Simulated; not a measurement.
Cu(pzH)(SiH3) (C₃H₇CuN₂Si). Total charge 0; singlet. Geometry r2SCAN-D4/def2-SVP.

Cartesian coordinates in Å:
```
C 1.641 0.357 -0.690
C 2.734 0.727 0.115
C 2.236 0.736 1.410
Cu -1.235 -0.370 -0.442
N 0.549 0.151 0.059
N 0.932 0.387 1.327
Si -3.339 -0.977 -0.952
H 1.586 0.227 -1.771
H 3.749 0.958 -0.201
H 2.703 0.961 2.368
H 0.251 0.289 2.073
H -3.585 -1.237 -2.419
H -4.403 0.033 -0.592
H -3.820 -2.243 -0.285
```

(1) Estimate the orbital energies around the gap (eV) with BLYP-D4/def2-TZVP, r2SCAN-D4/def2-TZVP, PBE0-D4/def2-SVP, PBE0-D4/def2-TZVP, ωB97M-V/def2-TZVP.

Answers

(1) 
```csv
orbital,BLYP-D4/def2-TZVP,r2SCAN-D4/def2-TZVP,PBE0-D4/def2-SVP,PBE0-D4/def2-TZVP,ωB97M-V/def2-TZVP
HOMO−5,-5.64,-5.90,-7.13,-7.45,-10.06
HOMO−4,-5.52,-5.73,-7.03,-7.44,-10.05
HOMO−3,-5.41,-5.61,-7.03,-7.43,-9.88
HOMO−2,-5.35,-5.56,-6.92,-7.20,-9.71
HOMO−1,-5.34,-5.55,-6.90,-7.19,-9.62
HOMO,-4.86,-5.07,-5.68,-5.87,-7.95
LUMO,-1.88,-1.88,-0.99,-1.10,1.00
LUMO+1,-0.86,-0.37,0.24,-0.10,1.13
LUMO+2,-0.46,-0.31,0.66,0.46,1.94
LUMO+3,-0.17,0.12,1.06,0.56,2.56
LUMO+4,0.36,0.53,1.77,1.15,2.64
LUMO+5,0.56,1.21,1.87,1.32,2.85
```

Wall times with 14 atoms in the input: PBE0-D4/def2-SVP single point, 4.7 s; BLYP-D4/def2-TZVP single point, 7.5 s; PBE0-D4/def2-TZVP single point, 13 s; r2SCAN-D4/def2-TZVP single point, 14 s; wB97M-V/def2-TZVP single point, 31 s. They ran on 4 threads of Arm Neoverse N1. This isn't a like-for-like benchmark. The hosts were shared, and the program was a development build.
